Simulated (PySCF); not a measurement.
Constitutional and geometric isomers with formula C3H5N. Gas-phase values, no solvent. One relaxed conformer stands for each flexible species; it need not be the lowest. Strings in code marks are SMILES.

Delta-SCF ions had no search for a lower state. 

A: `[H]/N=C\C=C` (C–C–C–N torsion 180°)
B: `C=C=CN`
C: `NC1C=C1`
D: `C#CCN`
E: `C#CNC`
F: `C1=CNC1`

### Question
Rank these by HOMO–LUMO gap (lowest first), as PySCF 2.14.0 with PBE-D3(BJ)/def2-TZVP // PBE0-D4/def2-TZVP gives it.

### Answer
A (3.78 eV), B (3.98 eV), C (4.04 eV), F (4.69 eV), E (4.94 eV), D (5.52 eV)
